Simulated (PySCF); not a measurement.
Constitutional and geometric isomers with formula H3B2N. All species are isolated molecules in the gas phase. One relaxed conformer stands for each flexible species; it need not be the lowest. Strings in code marks are SMILES.

The S1–T1 gap (TDA) from two functionals at the same geometries (CAM-B3LYP-D3(BJ)/def2-TZVP), both in PySCF: PBE-D3(BJ)/def2-TZVP and TPSSh-D3(BJ)/def2-TZVP. Excitations are Tamm–Dancoff values on a coarser integration grid. The basis has no diffuse functions, so Rydberg states are missing or too high.

| species | PBE-D3(BJ)/def2-TZVP (eV) | TPSSh-D3(BJ)/def2-TZVP (eV) |
|---|---|---|
| `BN=B` | 0.34 | 0.33 |
| `BB=N` | 0.24 | 0.33 |

Over these rows, PBE minus TPSSh-D3(BJ) runs from -0.09 eV to +0.01 eV.
